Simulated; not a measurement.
RuCp2 (C₁₀H₁₀Ru) was relaxed with PBE-D4 (def2-SVP) in these states: neutral singlet, neutral triplet. The geometries follow in no particular order.

In the def2 sets Ru takes a core potential; there is no spin–orbit coupling.

A:

| atom | x (Å) | y (Å) | z (Å) |
| --- | --- | --- | --- |
| Ru1 | 0.000 | 0.000 | 0.000 |
| C2 | 2.046 | 0.670 | 0.349 |
| C3 | 1.127 | 1.647 | 0.877 |
| C4 | 0.329 | 2.145 | -0.215 |
| C5 | 0.754 | 1.474 | -1.418 |
| C6 | 1.815 | 0.563 | -1.070 |
| H7 | 2.797 | 0.114 | 0.924 |
| H8 | 1.057 | 1.966 | 1.925 |
| H9 | -0.455 | 2.908 | -0.145 |
| H10 | 0.350 | 1.639 | -2.425 |
| H11 | 2.360 | -0.088 | -1.764 |
| C12 | -1.088 | -1.681 | -0.863 |
| C13 | -2.029 | -0.695 | -0.394 |
| C14 | -1.844 | -0.545 | 1.028 |
| C15 | -0.789 | -1.437 | 1.437 |
| C16 | -0.322 | -2.140 | 0.269 |
| H17 | -0.982 | -2.031 | -1.897 |
| H18 | -2.765 | -0.163 | -1.009 |
| H19 | -2.415 | 0.123 | 1.685 |
| H20 | -0.416 | -1.569 | 2.461 |
| H21 | 0.469 | -2.900 | 0.247 |

B:

```xyz
21

Ru    0.0023    0.0002    0.0025
C    -0.5130   -1.7798    1.2133
C     0.7554   -2.0073    0.5836
C     0.5151   -2.1059   -0.8421
C    -0.8956   -2.1036   -1.0767
C    -1.5131   -1.7455    0.1626
H    -0.7122   -1.7074    2.2896
H     1.7249   -2.1365    1.0802
H     1.2902   -2.2885   -1.5975
H    -1.3883   -2.1489   -2.0559
H    -2.5893   -1.6039    0.3257
C    -0.7755    1.9965   -0.5470
C     0.4743    1.7912   -1.2201
C     1.5081    1.7593   -0.2044
C     0.9306    2.1037    1.0580
C    -0.4875    2.0902    0.8723
H    -1.7616    2.1247   -1.0102
H     0.6378    1.7233   -2.3027
H     2.5791    1.6263   -0.4046
H     1.4569    2.1481    2.0196
H    -1.2383    2.2638    1.6539
```

Judge from the bond lengths which geometry belongs to which state (an estimate).

A is the neutral singlet (Ru1–C15 2.180 Å, Ru1–C5 2.180 Å, Ru1–C4 2.180 Å); B is the neutral triplet (Ru1–C15 2.530 Å, Ru1–C5 2.529 Å, Ru1–C4 2.326 Å).

Timing: of two timed runs behind this (PBE-D4/def2-SVP relaxation; inputs of 21 atoms), the shorter needed 12 s of wall time and the longer 86 s, on 4 threads of Intel Xeon Platinum 8488C. Launch command: `dft run in.yaml --threads 4 --pin off --events-out ev --progress --plain --max-ram 9574MiB`. The hosts were shared, and the program was a development build.
